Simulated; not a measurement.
`C#CC[SiH3]` + `C[SiH](N)[AlH2]` → `C[SiH]([AlH2])N[SiH3]` + `C#CC`  (ligand exchange at the Si–C bond)

Computed with an electronic-structure code on PBE0-D4/def2-TZVP structures; ΔE is electronic, products minus reactants. CCSD(T)/CBS is the MP2 limit (def2-TZVPP, def2-QZVPP) plus CCSD(T) − MP2 in def2-TZVPP, frozen cores. This one scheme is used for every species. Functionals use def2-TZVPP. B3LYP here is the variant with VWN-RPA as its local correlation; programs differ in this. Each species was taken in one conformer, which may not be the lowest. Close contacts that the SMILES don't draw, and that count in the energies: H···Al 2.00 Å in `C[SiH]([AlH2])N[SiH3]`.

| level | ΔE (kcal/mol) | difference from CCSD(T)/CBS |
| --- | --- | --- |
| PBE-D4 | -18.7 | 0.4 |
| r2SCAN-D4 | -19.8 | -0.7 |
| PBE0-D4 | -19.2 | -0.1 |
| B3LYP-D4 | -18.8 | 0.3 |
| ωB97X-V | -18.7 | 0.4 |
| ωB97M-V | -19.3 | -0.2 |
| B2PLYP | -17.9 | 1.2 |
| PBE | -17.5 | 1.6 |
| r2SCAN | -19.5 | -0.4 |
| PBE0 | -18.2 | 0.9 |
| B3LYP | -16.9 | 2.2 |
| HF/def2-TZVPP | -16.6 | 2.5 |
| MP2/def2-TZVPP | -19.0 | 0.1 |
| SCS-MP2/def2-TZVPP | -18.6 | 0.5 |
| CCSD/def2-TZVPP | -18.5 | 0.6 |
| CCSD(T)/def2-TZVPP | -18.9 | 0.2 |
| HF/def2-QZVPP | -16.8 | 2.3 |
| MP2/def2-QZVPP | -19.2 | -0.1 |
| SCS-MP2/def2-QZVPP | -18.7 | 0.4 |
| HF/CBS(def2) | -16.8 | 2.3 |
| MP2/CBS(def2) | -19.2 | -0.1 |
| CCSD/CBS(def2) | -18.7 | 0.4 |
| CCSD(T)/CBS | -19.1 | 0 |

Largest T1 diagnostic among the species: 0.012.

The D4 term adds −1.8 kcal/mol with B3LYP and −1.0 kcal/mol with PBE0; it sums over pairs of atoms, weighted by their polarisabilities, and B3LYP, whose exchange is more repulsive, gets the larger term. In def2-TZVPP, CCSD(T) changes the Hartree–Fock value by −2.3 kcal/mol (the triples alone add −0.4 kcal/mol) and MP2 changes it by −2.4 kcal/mol.

CCSD(T)/CBS has its own doubt, a few kJ/mol and more with outer-core shells, so smaller differences from it don't rank the levels.

Wall times of runs on species here (7 to 15 atoms): PBE-D4/def2-TZVPP single point (4 runs), 0.7 to 2.6 s each on 2 to 4 threads, plus one NVIDIA H100 GPU for one of the runs; PBE0-D4/def2-TZVP vibrational analysis (2 runs), 21 s to 1.9 min each on 2 to 4 threads. They ran on various AMD EPYC and Arm Neoverse processors. The hosts and some GPUs were shared, so the times are rough. The program was a development build.
